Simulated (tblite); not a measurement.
(5,0) carbon nanotube piece (C20H10) at step 2 of a GFN2-xTB optimisation (tblite, gas phase), coordinates in Å:

```
  1 C     1.5775    1.1481    0.7367
  2 C     1.5802    1.1465   -0.7341
  3 C     0.6344    1.9622   -1.4022
  4 C    -0.6024    1.8550    0.7380
  5 C    -0.6025    1.8553   -0.7392
  6 C    -1.6674    1.2129   -1.4032
  7 C    -1.9499   -0.0003    0.7367
  8 C    -1.9494   -0.0001   -0.7372
  9 C    -1.6662   -1.2111   -1.3992
 10 C    -0.6004   -1.8570    0.7373
 11 C    -0.6003   -1.8582   -0.7329
 12 C     0.6387   -1.9618   -1.4012
 13 C     1.5774   -1.1466    0.7344
 14 C     1.5769   -1.1473   -0.7364
 15 C     2.0608   -0.0029   -1.4017
 16 C     2.0592   -0.0001    1.4012
 17 C     0.6380    1.9611    1.4007
 18 C    -1.6661    1.2142    1.4023
 19 C    -1.6674   -1.2111    1.4008
 20 C     0.6346   -1.9619    1.4026
 21 H     0.7489    2.3115   -2.4002
 22 H    -1.9644    1.4274   -2.4007
 23 H    -1.9622   -1.4250   -2.4007
 24 H     0.7467   -2.3122   -2.3994
 25 H     2.4284    0.0018   -2.4007
 26 H     2.4228   -0.0009    2.4041
 27 H     0.7507    2.3091    2.3963
 28 H    -1.9628    1.4256    2.3975
 29 H    -1.9637   -1.4267    2.3995
 30 H     0.7513   -2.3082    2.4018
```

Question: What are the forces on the atoms (eV/Å)?

Answer: 
```
  1 C     0.06   -0.06   -0.60
  2 C    -0.10    0.03    0.41
  3 C     0.30    0.21    0.58
  4 C     0.02    0.02   -0.71
  5 C    -0.04   -0.01    0.72
  6 C    -0.30    0.13    0.58
  7 C     0.03    0.07   -0.59
  8 C     0.01    0.05    0.62
  9 C    -0.21   -0.27    0.47
 10 C    -0.14    0.03   -0.57
 11 C    -0.07    0.05    0.46
 12 C     0.02   -0.34    0.55
 13 C    -0.03   -0.02   -0.46
 14 C     0.04   -0.01    0.56
 15 C     0.31    0.15    0.55
 16 C     0.34   -0.03   -0.46
 17 C     0.06    0.32   -0.58
 18 C    -0.29    0.06   -0.67
 19 C    -0.25   -0.20   -0.53
 20 C     0.27   -0.26   -0.53
 21 H    -0.09   -0.30   -0.59
 22 H     0.25   -0.18   -0.62
 23 H     0.29    0.19   -0.52
 24 H    -0.08    0.31   -0.60
 25 H    -0.33   -0.01   -0.56
 26 H    -0.35    0.00    0.48
 27 H    -0.08   -0.27    0.70
 28 H     0.22   -0.15    0.72
 29 H     0.26    0.19    0.59
 30 H    -0.10    0.30    0.58
```

Run time: the GFN2-xTB geometry optimisation behind this (30 atoms in its input) took 0.56 s of wall time on one thread of Arm Neoverse N1, with a peak memory of 0.17 GiB. The host was shared with other jobs.
